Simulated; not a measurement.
Relaxation of C3H8BNO (14 atoms, charge 0, multiplicity 1), to a largest force component of 0.02 eV/Å in at most 50 steps.

These are results of RKS B3LYP/STO-3G, not measurements.

```xyz
14
Properties=species:S:1:pos:R:3:forces:R:3
C 0.652 -1.429 1.293 -1.02 4.19 0.72
B 1.222 -0.244 0.369 -0.21 -1.69 -0.27
C 0.539 0.121 -1.056 3.49 -3.06 1.78
O 0.526 1.528 -1.185 -0.45 3.57 -0.66
C -0.750 0.786 -1.123 -0.88 1.92 0.81
N -1.421 1.062 0.163 -1.04 0.15 0.95
H -0.375 -1.077 1.641 1.16 -0.66 -0.23
H 1.300 -1.541 2.151 0.15 -0.62 0.60
H 0.523 -2.304 0.737 -0.23 -2.22 -1.10
H 2.279 0.221 0.678 -0.62 0.28 -0.35
H 0.957 -0.331 -1.955 0.00 -1.11 -0.67
H -1.314 0.852 -2.033 -0.92 -0.23 -1.40
H -1.956 1.994 0.065 0.37 -0.83 -0.11
H -2.193 0.333 0.283 0.19 0.30 -0.07
```

**Question.** Where does it end, and by what steps?

**Answer.** The run converged. Limits of this set-up: minimal basis. After 23 steps the energy has fallen by 1.881 eV; H10 moved furthest, 1.36 Å. Joined: B2–N6.

```
step  energy less start (eV)  largest force component (eV/Å)  accepted
   0                  0.0000                           4.190       yes
   1                 -0.5649                           1.837       yes
   2                 -0.6763                           0.568       yes
   3                 -0.6964                           0.259       yes
   4                 -0.7178                           0.319       yes
   5                 -0.7430                           0.349       yes
   6                 -0.7685                           0.626       yes
   7                 -0.7980                           0.307       yes
   8                 -0.8203                           0.266       yes
   9                 -0.8241                           0.544       yes
  10                 -0.8325                           0.498       yes
  11                 -0.8720                           0.640       yes
  12                 -1.0102                           0.771       yes
  13                 -1.2827                           0.887       yes
  14                 -1.6412                           0.899       yes
  15                 -1.7288                           2.204       yes
  16                 -1.8164                           0.907       yes
  17                 -1.8653                           0.184       yes
  18                 -1.8643                           0.552        no
  19                 -1.8705                           0.308       yes
  20                 -1.8786                           0.110       yes
  21                 -1.8796                           0.098       yes
  22                 -1.8811                           0.074       yes
  23                 -1.8812                           0.016       yes
```

```xyz
14
Properties=species:S:1:pos:R:3
C 0.411 -1.295 1.200
B 0.588 0.144 0.506
C 0.782 0.152 -1.124
O 0.514 1.554 -1.630
C -0.611 0.690 -1.352
N -0.951 0.796 0.166
H -0.010 -1.218 2.215
H 1.389 -1.787 1.303
H -0.233 -1.982 0.629
H 1.209 0.938 1.114
H 1.284 -0.514 -1.849
H -1.443 0.531 -2.063
H -1.177 1.780 0.478
H -1.766 0.181 0.435
```

Whether the end is a true minimum wasn't checked by a vibrational analysis.

The run took 44 s on 1 thread of Intel(R) Xeon(R) 6975P-C (Granite Rapids) (shared host), peak memory 0.17 GiB.
